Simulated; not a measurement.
Calculated with an electronic-structure code (gas phase, PBE0-D4/def2-TZVP geometries, no zero-point term in ΔE). CBS: MP2 limit from def2 TZ/QZ plus the TZ coupled-cluster correction, frozen cores. DFT in def2-TZVPP. Elements past krypton have def2 core potentials. For Ge, In outer-core shells are correlated without core-valence functions, which leaves a few kJ/mol of doubt a bond. Scalar relativity is left out up to krypton. One conformer a species, not always the lowest.

Reaction (redistribution): `CC(C)(C)[NH][Ge]([F])([Cl])[Cl]` + `[F][In]([F])[SH]` → `[F][Ge]([SH])([Cl])[Cl]` + `CC(C)(C)[NH][In]([F])[F]`

```csv
species,r2SCAN energy (Eh)
`CC(C)(C)[NH][Ge]([F])([Cl])[Cl]`,-3310.52550
`[F][In]([F])[SH]`,-788.77743
`[F][Ge]([SH])([Cl])[Cl]`,-3496.15478
`CC(C)(C)[NH][In]([F])[F]`,-603.12823
```

(1) Work out ΔE.

Largest T1 diagnostic among the species: 0.016.

## Answers

(1) ΔE = (-3496.15478) + (-603.12823) − (-3310.52550) − (-788.77743) = 0.01992 Eh = +52.3 kJ/mol. CCSD(T)/CBS gives +51.8 kJ/mol.

From PBE to PBE0 (25 % exact exchange), in def2-TZVPP and without D4, ΔE moves by +8.3 kJ/mol. Leaving LDA and LC-ωPBE aside and taking each functional with its dispersion term where it has one, the values, not all of them listed here, spread over 15.1 kJ/mol, from BLYP-D4 to BHLYP-D4. LDA lies +5.4 kJ/mol from PBE without D4.

Wall times of runs on species here (5 to 19 atoms): BLYP-D4/def2-TZVPP single point (4 runs), 1.1 to 3.4 s each on 2 to 6 threads, plus one NVIDIA H100 GPU for 2 of the runs; PBE0-D4/def2-TZVP vibrational analysis (2 runs), 33 s to 2 min each on 4 threads. They ran on Arm Neoverse V1 or Arm Neoverse V2 (where recorded). Some hosts and some GPUs were shared with other jobs. The program was a development build.
